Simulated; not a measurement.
Reactions of `O=C(S)CO`.

Computed with an electronic-structure code on PBE0-D4/def2-TZVP structures; ΔE is electronic, products minus reactants. CCSD(T)/CBS adds triple-zeta CCSD(T) − MP2 to the extrapolated MP2 energy (def2 sets, frozen cores). This one scheme is used for every species, atoms too. DFT in def2-TZVPP. B3LYP here is the variant with VWN-RPA as its local correlation; programs differ in this. No spin–orbit coupling; open shells (•) take unrestricted orbitals. Spin–orbit coupling would lower the free atoms: a little for C, O, S. For Se outer-core shells are correlated without core-valence functions, so the limit isn't a true one: a few kJ/mol of doubt a bond, and 10 to 20 or more in all where bonds break to atoms. Scalar relativity is left out up to krypton. Each species was taken in one conformer, which may not be the lowest.

```json
{"reaction": "`O=C(S)CO` → `O=CC(O)S`", "CCSD(T)/CBS(def2) (kJ/mol)": "34"}
{"reaction": "`O=C(S)CO` → 2 C• + 4 H• + 2 O• + S•", "CCSD(T)/CBS(def2) (kJ/mol)": "3529"}
{"reaction": "`O=C(S)CO` + `BN` → `BNC(=O)S` + CH₃OH", "CCSD(T)/CBS(def2) (kJ/mol)": "11"}
{"reaction": "`O=C(S)CO` → `SC1OCO1`", "CCSD(T)/CBS(def2) (kJ/mol)": "?"}
{"reaction": "`O=C(S)CO` + CH₄ → `CCC(=O)S` + H₂O", "CCSD(T)/CBS(def2) (kJ/mol)": "-45"}
{"reaction": "`O=C(S)CO` + `N[SiH3]` → `O=C(S)N[SiH3]` + CH₃OH", "CCSD(T)/CBS(def2) (kJ/mol)": "-20"}
{"reaction": "`O=C(S)CO` + NH₃ → `NC(=O)CO` + H₂S", "CCSD(T)/CBS(def2) (kJ/mol)": "?"}
{"reaction": "`O=C(S)CO` → `O=C(O)CS`", "CCSD(T)/CBS(def2) (kJ/mol)": "?"}
{"reaction": "`O=C(S)CO` + H₂ → `O=CCO` + H₂S", "CCSD(T)/CBS(def2) (kJ/mol)": "-24"}
{"reaction": "`O=C(S)CO` + H₂Se → `O=C(S)C[SeH]` + H₂O", "CCSD(T)/CBS(def2) (kJ/mol)": "-35"}
```

**Question.** Fill in the missing values. (Estimate.)

**Answer.** The calculation gave: `O=C(S)CO` → `SC1OCO1`: +138.7 kJ/mol; `O=C(S)CO` + NH₃ → `NC(=O)CO` + H₂S: -29.8 kJ/mol; `O=C(S)CO` → `O=C(O)CS`: -56.2 kJ/mol.

Largest T1 diagnostic: 0.016, for `BNC(=O)S`.

Wall-clock times of runs on species here (2 to 11 atoms): PBE0-D4/def2-TZVPP single point (19 runs), 0.05 to 4.1 s each; PBE0-D4/def2-TZVP vibrational analysis (15 runs), 0.15 s to 3 min each; PBE0-D4/def2-TZVP relaxation (19 runs), 0.15 to 60 s each; CCSD(T)/def2-TZVPP single point (19 runs), 0.1 s to 3 min each. They ran on 2 to 4 threads of various AMD EPYC, Arm Neoverse and Intel Xeon processors (where recorded). Some hosts were shared, and the program was a development build.
